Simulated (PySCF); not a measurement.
## Input and output

[Ra(H2O)3]2+ (singlet). PySCF 2.14.0, RKS PBE0, Ra CRENBL with ECP78, O def2-SVP, H def2-SVP; non-relativistic Hamiltonian with scalar-relativistic core potentials where named; density fitting; no spin-orbit coupling. Purpose: singlet excitations, Tamm-Dancoff PBE0.

```python
mol = gto.M(atom='''
Ra     0.00000     0.00000     0.00000
O      2.74011    -0.00002    -0.00000
H      3.35407     0.67435     0.36381
H      3.35406    -0.67441    -0.36381
O     -1.37004     2.37302     0.00000
H     -2.26104     2.56753     0.36381
H     -1.09297     3.24190    -0.36381
O     -1.37008    -2.37300    -0.00000
H     -1.09303    -3.24188     0.36381
H     -2.26108    -2.56749    -0.36381''',
    basis={'Ra': 'CRENBL', 'O': 'def2-SVP', 'H': 'def2-SVP'},
    ecp={'Ra': 'CRENBL'},
    charge=2, spin=0)
mf = dft.RKS(mol, xc='PBE0')
mf.grids.atom_grid = (50, 194)
mf = mf.density_fit()  # fitting sets: Ra AutoAux, O def2-universal-JKFIT, H def2-universal-JKFIT
mf.conv_tol = 1e-08; mf.max_cycle = 55
mf.kernel(dm0)  # dm0: converged density of the relaxed state
td = mf.TDA(); td.nstates = 8; td.kernel()
```

Run from Python with OMP_NUM_THREADS=2; the lines above give its settings. Where DIIS fails, smearing, a level shift and second-order steps follow.
It took 62 s on 2 threads of Arm Neoverse N1 (shared host), from an already converged density.

Problem. Where do the frontier levels lie, over both spins?

Solution. HOMO -17.87 eV, LUMO -9.00 eV. 

Problem. What does the SCF print?

Solution. 
```
init E= -252.530147707642
cycle= 1 E= -252.532568649864  delta_E= -0.00242  |g|= 0.0214  |ddm|= 0.602
cycle= 2 E= -252.532513490216  delta_E= 5.52e-05  |g|= 0.0279  |ddm|= 0.0492
cycle= 3 E= -252.532655102493  delta_E= -0.000142  |g|= 0.00122  |ddm|= 0.0302
cycle= 4 E= -252.532655403206  delta_E= -3.01e-07  |g|= 0.000188  |ddm|= 0.00574
cycle= 5 E= -252.532655412118  delta_E= -8.91e-09  |g|= 1.68e-05  |ddm|= 0.000471
Extra cycle  E= -252.532655412155  delta_E= -3.71e-11  |g|= 1.21e-05  |ddm|= 4.77e-05
converged SCF energy = -252.532655412155
```

Problem. What are the Mulliken charges and spins?

Solution. 
| atom | charge (e) | spin (e) |
| --- | --- | --- |
| Ra1 | 1.577 | 0.000 |
| O2 | -0.373 | 0.000 |
| H3 | 0.257 | 0.000 |
| H4 | 0.257 | 0.000 |
| O5 | -0.373 | 0.000 |
| H6 | 0.257 | 0.000 |
| H7 | 0.257 | 0.000 |
| O8 | -0.373 | 0.000 |
| H9 | 0.257 | 0.000 |
| H10 | 0.257 | 0.000 |

Problem. Which singlet excitations follow (Tamm-Dancoff, 8 states)?

Solution. 
| state | eV | oscillator strength |
| --- | --- | --- |
| 1 | 7.74 | 0.0397 |
| 2 | 7.80 | 0.0040 |
| 3 | 7.80 | 0.0040 |
| 4 | 9.05 | 0.0182 |
| 5 | 9.05 | 0.0183 |
| 6 | 9.10 | 0.0000 |
| 7 | 9.13 | 0.0140 |
| 8 | 9.13 | 0.0002 |
Functionals without range separation put charge-transfer states too low; the basis has no diffuse functions.

The geometry was relaxed with PBE (Ra CRENBL with ECP78, O def2-SVP, H def2-SVP).
